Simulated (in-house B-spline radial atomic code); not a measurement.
The outermost shell (largest non-relativistic mean radius) with and without relativity; Dirac values are averaged over j. Computed with a B-spline radial code for spherical atoms: non-relativistic Hartree-Fock and Dirac-Hartree-Fock, averages of the configuration (point nuclei without relativity, finite nuclei with it).

```
 ion      configuration  outermost shell  radius non-relativistic (bohr)  radius Dirac (bohr)  radius change (%)  level non-relativistic (eV)  level Dirac (eV)  spin-orbit splitting (eV)
Ni4+           [Ar] 3d6               3d                         0.83078              0.83359            0.33808                      -81.276           -80.811                    0.29928
Rb4+  [Ar] 3d10 4s2 4p3               4p                          1.5364                1.528           -0.54645                      -66.943           -67.172                     1.1685
Pm4+           [Xe] 4f3               5p                          1.5873               1.5585            -1.8098                      -69.223           -70.287                     4.2585
Md4+          [Rn] 5f11               6p                          1.5867                1.472             -7.225                      -70.709             -77.5                      19.53
```

Run times: 8 timed runs behind this took 0.05 to 2.3 s of wall time each (median 0.61 s), on one thread (processor not recorded).
